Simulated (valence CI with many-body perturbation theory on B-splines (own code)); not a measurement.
## Rn70+: E2, M1, M2 decay

Method: valence CI with perturbative core correlation (CI+MBPT): six valence electrons over a frozen Dirac-Fock core [Ne], a basis of 9 s, 9 p, 8 d, 6 f, 3 g, 1 h functions for each j, with the one-electron correlation potential Σ1 (screened to all orders), the two-electron term Σ2, the three-electron term Σ3, Breit, model QED; selected single and double excitations, second order for the rest, scaled by the run's own slope (own B-spline code, finite nucleus).

The last digits are not significant, and no measured levels were compared; by estimate large intervals hold to a few tenths of a per cent, small ones and those within an open d or f shell to about a per cent. Among the levels kept, up to 1100 cm⁻¹ of a level comes from second order outside the variational space, and about a tenth of that is noise between levels of different J, which matters for small intervals.

Lines 1 to 36 of 36 in falling wavelength, among levels below 1222.9 eV, chosen from the decays that carry over 1 % of a level's rate. Wavelengths and rates use the calculated energies. Electric multipoles are in the length gauge with retardation, E1 and E2 with the static RPA response of the core. M1 uses the relativistic operator with retardation. Weak lines are less certain than strong ones. Lines between different terms over intervals too small for the method are left out, as are lines whose strength nearly cancels. The highest levels of a list are the least certain.

Levels are named by their leading jj configuration (3d3/2^4 stands for four electrons in 3d with j = 3/2), which in mixed levels can hold well under half, so a name can repeat and another be missing. Letters in brackets count levels of one name in rising energy.

```csv
λ vac (nm),Upper,Lower,Type,A (s⁻¹),Branch %
6644,(3s^2 3p1/2^2 3p3/2 3d3/2) J=0,(3s^2 3p1/2^2 3p3/2 3d3/2) J=1,M1,1.11e-01,3.6
111.8,(3s^2 3p1/2^2 3p3/2 3d3/2) J=0,(3s^2 3p1/2^2 3p3/2 3d3/2) J=2,E2,2.77e-01,8.9
51.39,(3s^2 3p1/2^2 3p3/2^2) J=0,(3s^2 3p1/2^2 3p3/2^2) J=2,E2,1.93e+01,100.0
8.012,(3s^2 3p1/2^2 3p3/2 3d5/2) J=4,(3s^2 3p1/2^2 3p3/2 3d3/2) J=3,M1,2.18e+07,99.6
7.691,(3s^2 3p1/2 3p3/2^2 3d5/2) J=5,(3s^2 3p1/2 3p3/2^2 3d3/2) J=4,M1,2.34e+07,1.5
4.180,(3s^2 3p1/2^2 3p3/2 3d3/2) J=0,(3s^2 3p1/2^2 3p3/2^2) J=2,M2,2.72e+00,87.5
1.828,(3s^2 3p1/2 3p3/2^2 3d5/2) J=4 [a],(3s^2 3p1/2^2 3p3/2 3d5/2) J=3,M1,9.88e+08,29.6
1.828,(3s^2 3p1/2 3p3/2^2 3d5/2) J=3 [a],(3s^2 3p1/2^2 3p3/2 3d5/2) J=3,M1,4.23e+08,3.4
1.789,(3s^2 3p1/2 3p3/2^2 3d5/2) J=4 [b],(3s^2 3p1/2^2 3p3/2 3d5/2) J=3,M1,2.51e+08,13.9
1.780,(3s^2 3p1/2 3p3/2^2 3d5/2) J=5,(3s^2 3p1/2^2 3p3/2 3d5/2) J=3,E2,3.71e+07,2.3
1.772,(3s^2 3p1/2 3p3/2^2 3d5/2) J=3 [a],(3s^2 3p1/2^2 3p3/2 3d5/2) J=2,M1,1.63e+09,13.1
1.765,(3s^2 3p1/2 3p3/2^3) J=1,(3s^2 3p1/2^2 3p3/2^2) J=0,M1,1.08e+09,23.3
1.763,(3s^2 3p1/2 3p3/2^2 3d3/2) J=2 [a],(3s^2 3p1/2^2 3p3/2 3d3/2) J=3,M1,4.01e+08,3.1
1.762,(3s^2 3p1/2 3p3/2^2 3d3/2) J=2 [a],(3s^2 3p1/2^2 3p3/2 3d3/2) J=1,M1,4.52e+08,3.5
1.758,(3s^2 3p1/2 3p3/2^2 3d5/2) J=2 [a],(3s^2 3p1/2^2 3p3/2 3d5/2) J=1,M1,1.84e+09,3.8
1.757,(3s^2 3p1/2 3p3/2^2 3d3/2) J=0,(3s^2 3p1/2^2 3p3/2 3d3/2) J=1,M1,3.28e+09,12.0
1.747,(3s^2 3p1/2 3p3/2^2 3d5/2) J=4 [a],(3s^2 3p1/2^2 3p3/2 3d5/2) J=4,M1,2.27e+09,67.9
1.747,(3s^2 3p1/2 3p3/2^2 3d5/2) J=3 [a],(3s^2 3p1/2^2 3p3/2 3d5/2) J=4,M1,7.85e+08,6.3
1.739,(3s^2 3p1/2 3p3/2^2 3d3/2) J=3 [a],(3s^2 3p1/2^2 3p3/2 3d3/2) J=3,M1,1.99e+09,1.2
1.738,(3s^2 3p1/2 3p3/2^2 3d5/2) J=3 [b],(3s^2 3p1/2^2 3p3/2 3d5/2) J=1,E2,4.79e+07,1.1
1.735,(3s^2 3p1/2 3p3/2^2 3d3/2) J=2 [a],(3s^2 3p1/2^2 3p3/2 3d3/2) J=2,M1,1.78e+09,13.7
1.735,(3s^2 3p1/2 3p3/2^2 3d5/2) J=4 [b],(3s^2 3p1/2^2 3p3/2 3d5/2) J=2,E2,5.75e+07,3.2
1.719,(3s^2 3p1/2 3p3/2^2 3d3/2) J=4,(3s^2 3p1/2^2 3p3/2 3d3/2) J=3,M1,5.53e+08,73.6
1.719,(3s^2 3p1/2 3p3/2^2 3d3/2) J=4,(3s^2 3p1/2^2 3p3/2 3d3/2) J=3,E2,9.35e+07,12.4
1.711,(3s^2 3p1/2 3p3/2^2 3d5/2) J=4 [b],(3s^2 3p1/2^2 3p3/2 3d5/2) J=4,M1,3.74e+08,20.7
1.711,(3s^2 3p1/2 3p3/2^2 3d5/2) J=4 [b],(3s^2 3p1/2^2 3p3/2 3d5/2) J=4,E2,5.80e+07,3.2
1.706,(3s^2 3p1/2 3p3/2^3) J=1,(3s^2 3p1/2^2 3p3/2^2) J=2,M1,2.91e+09,63.0
1.706,(3s^2 3p1/2 3p3/2^3) J=1,(3s^2 3p1/2^2 3p3/2^2) J=2,E2,9.87e+07,2.1
1.704,(3s^2 3p1/2 3p3/2^2 3d5/2) J=3 [b],(3s^2 3p1/2^2 3p3/2 3d5/2) J=3,M1,4.33e+07,1.0
1.703,(3s^2 3p1/2 3p3/2^2 3d5/2) J=5,(3s^2 3p1/2^2 3p3/2 3d5/2) J=4,M1,5.67e+08,35.6
1.703,(3s^2 3p1/2 3p3/2^2 3d5/2) J=5,(3s^2 3p1/2^2 3p3/2 3d5/2) J=4,E2,8.60e+07,5.4
1.693,(3s^2 3p1/2 3p3/2^2 3d3/2) J=4,(3s^2 3p1/2^2 3p3/2 3d3/2) J=2,E2,4.22e+07,5.6
1.681,(3s^2 3p1/2 3p3/2^3) J=2,(3s^2 3p1/2^2 3p3/2^2) J=2,M1,1.76e+09,38.7
1.681,(3s^2 3p1/2 3p3/2^3) J=2,(3s^2 3p1/2^2 3p3/2^2) J=2,E2,1.44e+08,3.2
1.655,(3s^2 3p1/2 3p3/2^2 3d5/2) J=3 [b],(3s^2 3p1/2^2 3p3/2 3d5/2) J=2,M1,1.17e+08,2.7
1.633,(3s^2 3p1/2 3p3/2^2 3d5/2) J=3 [b],(3s^2 3p1/2^2 3p3/2 3d5/2) J=4,M1,1.53e+09,35.7
```

The calculation behind this took 7 min of wall time on one thread of Intel Xeon at 2.3 GHz. The host was shared, so the time is rough.
